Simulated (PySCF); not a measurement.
Unknown compound

Molecular formula: C₆H₈N₂OSi. Simulated spectra:

¹H NMR (500 MHz, computed): δ 7.47 (m, 1H), 7.07 (m, 1H), 5.42 (s, 2H), 3.86 (s, 3H), 3.05 (s, 1H).

¹³C{¹H} NMR (computed): δ 142.2 (CH), 133.3 (C), 127.3 (CH), 85.8 (CH), 80.9 (C), 52.7 (CH3).

Rapidly exchanging positions averaged, one computed conformer, no solvent, non-relativistic Hamiltonian. GIAO PBE0/pcSseg-1 shieldings; PBE0-D3(BJ)/def2-SVP geometry; PySCF 2.14.0 with density-fitted response routines.

Shifts are taken against calculated references (same method and geometry level): TMS for ¹H (σref 31.27) and ¹³C (σref 184.41).

Which of these isomers gave the spectra?
A. C#Cc1c(O[SiH3])cnn1C
B. C#C[Si@H](OC)n1ccnc1
C. C#C[SiH2]n1cncc1OC
D. C#Cc1cn([SiH2]OC)cn1

Answers

D. 

The formula gives 5 degrees of unsaturation (1 ring in the answer). 6 carbon signals for 6 carbons: no two carbons are equivalent. Carbon types of the structure: 2 × C, 3 × CH, 1 × CH3, leaving 2 H on heteroatoms. δC 142.2: aromatic CH between two ring heteroatoms. δC 133.3: substituted aromatic carbon next to a ring nitrogen. δC 127.3: aromatic CH next to a ring nitrogen. δC 85.8: terminal alkyne carbon; the triple bond shields along its axis, which puts it between sp3 and sp2 carbons. δC 80.9: alkyne carbon; sp carbons lie upfield of alkene carbons because the cylindrical π system leaves one tensor component strongly shielded.

The others: C#C[Si@H](OC)n1ccnc1 would give 6 signals for carbon-bound and other non-exchanging H, not 5; C#C[SiH2]n1cncc1OC has carbons computed at 157.4, 134.6, 108.5, 107.7, 81.5, 56.3; C#Cc1c(O[SiH3])cnn1C would give 4 signals for carbon-bound and other non-exchanging H, not 5.

Shifts are as computed. Against solution values, carbons near 30 ppm lie about +2 ppm off and those near 130 ppm about +5 ppm. Of 1309 compounds with measured shifts, 239 miss one by over three times the rms of a fit or turn the order of signals round; such compounds aren't used in these exercises. No couplings were computed; multiplicities are counted from neighbouring protons, with m where these are inequivalent, close in shift, in a saturated or five-membered ring or joined by F or P, and br s for small geminal =CH2 splittings.

Cost: 4 timed runs behind this (PBE0/pcSseg-1 NMR shielding; inputs of 18 atoms) took 69 to 88 s of wall time each, on one thread of Intel Xeon at 2.7 GHz. The hosts were shared, so the times are rough.
